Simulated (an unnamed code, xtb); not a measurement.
Final energies of [H8NSi3]+, multiplicity 1 in kcal/mol relative to the start "bond Si4-H10 stretched by 1.4 A", each level at its own relaxed geometry (xtb for GFN2-xTB, else the unnamed code in def2-TZVP; the unnamed code runs restricted). A star marks a level that ends at another structure (bonds, symmetry or shape) than B3LYP (VWN5). A few starts can't show that the lowest structure is among them.

The structure taken as zero, at B3LYP (VWN5)/def2-TZVP:

```xyz
12

Si    -1.5814     0.9614    -0.0937
N     -0.1814     0.1103    -0.0107
Si    -0.1292    -1.6849    -0.3430
Si     1.4035     0.9101     0.4185
H     -2.8279     0.2732    -0.4415
H     -1.5706     2.4012     0.1804
H      0.7819    -1.8630    -1.4849
H     -1.5201    -2.0626    -0.6532
H      0.3743    -2.3132     0.8890
H      1.8777     0.2457     1.6430
H      1.0766     2.3326     0.6265
H      2.2967     0.6889    -0.7301
```
Charge +1, spin multiplicity 1.

Some of these ends are very flat (a mode under 20 cm⁻¹), so their symmetry is not resolved and earns no star.

| start | ends at B3LYP (VWN5) as | GFN2-xTB | PBE | B3LYP (VWN5) |
|---|---|---|---|---|
| bond Si4-H10 stretched by 1.4 A | same bonds (C2v) | 0.0 | 0.0 | 0.0 |
| positions of Si1 and N2 exchanged | [NH2+]=[Si]([SiH3])[SiH3] (C2v) | 35.3* | -1.2 | 6.2 |
| every atom displaced at random, sigma 0.10 A | same bonds (C2v); against the zero: nearly the same geometry | 0.0* | 1.0* | 0.0 |

* positions of Si1 and N2 exchanged, GFN2-xTB: [NH2+]=[Si]([SiH3])[SiH3] (C1); against B3LYP (VWN5): sorted bond angles differing by up to 14°.
* every atom displaced at random, sigma 0.10 A, GFN2-xTB: same bonds (C2); against B3LYP (VWN5): another conformation or arrangement.
* every atom displaced at random, sigma 0.10 A, PBE: formed Si–Si, Si–H (bonds: 9 H–Si, 3 N–Si, 1 Si–Si) (C1).
